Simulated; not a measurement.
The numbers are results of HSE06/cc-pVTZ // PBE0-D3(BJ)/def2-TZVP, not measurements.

Input:
```yaml
crystal:
  periodic: [false, false, false]
  atoms:
    - { symbol: Si, position_ang: [0.809963, 0.725139, -0.206324] }
    - { symbol: S, position_ang: [-0.798914, -0.596245, 0.168493] }
    - { symbol: H, position_ang: [1.785729, -0.396927, 0.131781] }
    - { symbol: H, position_ang: [-1.796778, 0.268034, -0.093949] }
basis:
  gaussian: { orbitals: cc-pVTZ }
hamiltonian:
  xc: hse06
```

Output:

```
Functional definition: HSE06
688 factors; their error is unknown
53 factors; integrals over basis functions are off by at most 2.5e-6 eV
mean field evaluation 1: about -18737.5317 eV, gradient 1.4e1 eV
mean field evaluation 2: about -18737.4074 eV, gradient 1.6e1 eV
mean field evaluation 4: about -18738.1909 eV, gradient 1.0e0 eV
mean field evaluation 8: about -18738.2398 eV, gradient 3.1e-2 eV
mean field -18738.23979077 eV, -688.6176110757 hartree, gradient 2.9e-5 eV, S^2 0.000000; 0 other end points of the search recorded, 0 dependent functions left out
reference -18738.23981911 eV, -688.6176121170 hartree; 16, 16 occupied and 80, 80 virtual orbitals, 688 factors
Total energy: -18738.23981911 eV, -688.6176121170 hartree
```
